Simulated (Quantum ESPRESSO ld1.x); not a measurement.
Er LVIII, 11 electrons, occupied as [Ne] 3s1. Calculated with ld1.x of Quantum ESPRESSO 7.5: scalar-relativistic Kohn-Sham, revPBE, spin-unpolarised, spherical densities, point nucleus.

Unscreened Slater integrals over Kohn-Sham orbitals (eV).

integral    value
F0(3s,3s)  120.09
F0(3s,2p)  156.93
G1(3s,2p)  16.729
F0(3s,2s)  153.80
G0(3s,2s)  13.454
F0(3s,1s)  181.68
G0(3s,1s)  9.9038
F0(2p,2p)  329.33
F2(2p,2p)  156.26
F0(2p,2s)  304.71
G1(2p,2s)  173.76
F0(2p,1s)  448.04
G1(2p,1s)  86.180
F0(2s,2s)  289.27
F0(2s,1s)  409.16
G0(2s,1s)  41.899
F0(1s,1s)  1268.1

Time and hardware: the calculation behind this took 1.7 s on one thread (processor not recorded).
